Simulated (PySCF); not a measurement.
Identify the unknown among the candidates.

All candidates are C7H10.

| technique | computed result |
| --- | --- |
| 13C NMR | chemical shifts (computed TMS as zero) by class: 153.2 (1 C), 150.4 (1 C), 145.6 (1 C), 124.7 (1 C), 124.4 (1 C), 122.5 (1 C), 44.3 (1 C) ppm [GIAO PBE0/pcSseg-1] |
| 1H NMR | chemical shifts (computed TMS as zero) by class: 6.54 (1 H), 5.98 (1 H), 5.74 (1 H), 5.50 (1 H), 5.50 (1 H), 5.38 (1 H), 5.36 (1 H), 5.25 (1 H), 3.20 (2 H) ppm [GIAO PBE0/pcSseg-1] |
| Rotational structure | rotational constants A, B, C: 3.688, 2.107, 1.459 GHz [GFN2-xTB] |
| Dipole | 0.13 D [PBE0/pcSseg-1] |

Electronic properties: PySCF, gas phase, density fitting. Levels stand in brackets. Geometry: GFN2-xTB, one conformer, isolated molecule. Each NMR value is the plain mean over a class of atoms that symmetry, rotation or inversion makes alike.

Problem. Which candidate is it?
A. `C=C[C@@H]1CC=C1C`
B. `CC1=CCC=CC1`
C. `C#C[C@@H](C)C(=C)C`
D. `C=CCC(=C)C=C`

Solution. D. It is `C=CCC(=C)C=C`. Numbering: `[CH2:1]=[CH:2][CH2:3][C:4](=[CH2:5])[CH:6]=[CH2:7]`. Its formula, C7H10, gives 3 degrees of unsaturation: 0 rings and 3 π bonds in the structure found. 7 carbons fall into 7 classes; from least to most shielded: fully substituted alkene carbon [C4] (153.2 ppm), alkene CH carbon [C2] (150.4 ppm), alkene CH carbon [C6] (145.6 ppm), terminal =CH2 carbon [C5] (124.7 ppm), terminal =CH2 carbon [C7] (124.4 ppm), terminal =CH2 carbon [C1] (122.5 ppm), allylic carbon [C3] (44.3 ppm). Hydrogen classes from least to most shielded: 1 H on an alkene CH carbon, C6 (6.54 ppm), 1 H on an alkene CH carbon, C2 (5.98 ppm), 1 H on a terminal =CH2 carbon, C7 (5.74 ppm), 1 H on a terminal =CH2 carbon, C7 (5.50 ppm), 1 H on a terminal =CH2 carbon, C1 (5.50 ppm), 1 H on a terminal =CH2 carbon, C5 (5.38 ppm), 1 H on a terminal =CH2 carbon, C1 (5.36 ppm), 1 H on a terminal =CH2 carbon, C5 (5.25 ppm), 2 H on an allylic carbon, C3 (3.20 ppm). The optimised geometry has point group C1 and is an asymmetric top.

The others, at the same levels:
- `C#C[C@@H](C)C(=C)C` fails: its computed 13C shifts are 157.3 (1 C), 119.4 (1 C), 93.0 (1 C), 76.3 (1 C), 34.5 (1 C), 26.6 (1 C), 26.0 (1 C) ppm, 1H shifts are 5.74 (1 H), 5.41 (1 H), 2.77 (1 H), 1.92 (3 H), 1.61 (1 H), 1.32 (3 H) ppm and rotational constant A is 3.915 GHz (against 3.688 GHz).
- `C=C[C@@H]1CC=C1C` fails: its computed 13C shifts are 159.5 (1 C), 151.5 (1 C), 136.1 (1 C), 121.4 (1 C), 53.0 (1 C), 36.0 (1 C), 18.1 (1 C) ppm, 1H shifts are 6.07 (1 H), 5.95 (1 H), 5.47 (1 H), 5.31 (1 H), 3.08 (1 H), 2.74 (1 H), 2.05 (1 H), 1.81 (3 H) ppm and rotational constant A is 4.060 GHz (against 3.688 GHz).
- `CC1=CCC=CC1` fails: its computed 13C shifts are 137.7 (1 C), 131.2 (1 C), 131.2 (1 C), 125.9 (1 C), 34.5 (1 C), 31.8 (1 C), 27.1 (1 C) ppm, 1H shifts are 5.99 (1 H), 5.99 (1 H), 5.75 (1 H), 2.90 (2 H), 2.68 (2 H), 1.75 (3 H) ppm and rotational constant A is 4.892 GHz (against 3.688 GHz).

Each candidate is one conformer, not necessarily the lowest. Dipoles, sizes and rotational constants follow the conformer. The torsions of the flexible species, by atom-mapped SMILES:
- `[CH2:1]=[CH:2][CH2:3][C:4](=[CH2:5])[CH:6]=[CH2:7]`: C1–C2–C3–C4 -135°, C2–C3–C4–C5 -108°, C3–C4–C6–C7 0°
- `[CH:1]#[C:2][C@@H:3]([CH3:4])[C:5](=[CH2:6])[CH3:7]`: C2–C3–C5–C6 -37°
- `[CH2:1]=[CH:2][C@@H:3]1[CH2:4][CH:5]=[C:6]1[CH3:7]`: C1–C2–C3–C4 -132°

Run times: 7 timed runs behind this (inputs of 17 atoms) needed 16 to 98 s of wall time each (median 37 s), on one thread of Intel Xeon Platinum 8375C (where recorded). Some hosts were shared with other jobs.
